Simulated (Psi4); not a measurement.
Input for Psi4:
```
memory 2 GB

molecule {
0 2
  O    -0.35161916    1.37581007    0.16417676
  S    -0.15535022    0.00558506   -0.27045476
  O    -1.00118733   -1.03155471    0.25966493
  O     1.41212162   -0.39930609    0.09887398
  H     2.01108235    0.35104495    0.14555060
}

set basis 6-31g**
set reference uhf
set stability_analysis follow
set scf_type pk

energy('scf')
print_variables()
```

### Question
Estimate the total energy that HF/6-31G** run with Psi4 1.11 returns for this input.

### Answer
-622.5623 Eh

### Question
What is the nuclear repulsion energy at this geometry?

### Answer
186.2982 Eh

### Question
Estimate the number of basis functions that HF/6-31G** returns for this input.

### Answer
69

The total energy belongs to the state on which the SCF converged. The stability analysis found it stable, which makes it a local minimum but not necessarily the lowest state. The nuclear repulsion energy and the number of basis functions don't depend on the state.
